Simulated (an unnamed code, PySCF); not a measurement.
System: CSi₂, net charge 1, doublet state. 
Coordinates optimised at B3LYP-D3(BJ)/def2-TZVP (unnamed code):
```
C
Si 1 1.7618
Si 1 1.7618 2 180.00
```
Charge +1, spin multiplicity 2.

Total electronic energies in hartree. Cores are frozen in MP2, double hybrids, RPA and coupled cluster. Open shells: UHF or UKS. Spin-orbit coupling is left out. Non-relativistic. Basis-set limits of correlation are two-point, X^-3; Hartree-Fock from the larger set.

| level | program | energy (Eh) |
|---|---|---|
| revPBE-D3(BJ)/def2-TZVPD | unnamed code + dftd3 | [?] |
| B3LYP-D4/def2-TZVPD | unnamed code + dftd4 | [?] |
| TPSSh/def2-TZVPD | PySCF | -616.68597 |
| MN15/def2-TZVPD | PySCF | -616.38315 |
| CAM-B3LYP/def2-TZVPD | unnamed code | -616.65870 |
| B2PLYP/def2-TZVPD | unnamed code | [?] |
| RPA@PBE/cc-pV(T+d)Z | unnamed code | -615.86264 |
| CCSD(T)/aug-cc-pV(D+d)Z | unnamed code | -615.64109 |
| CCSD(T)/CBS(cc-pV(T+d)Z,cc-pV(Q+d)Z) | unnamed code | -615.7367 |

Task: Some entries are withheld; supply them.

Result: 
- revPBE-D3(BJ)/def2-TZVPD, energy (Eh): -616.55600
- B3LYP-D4/def2-TZVPD, energy (Eh): -616.71983
- B2PLYP/def2-TZVPD, energy (Eh): -616.40519
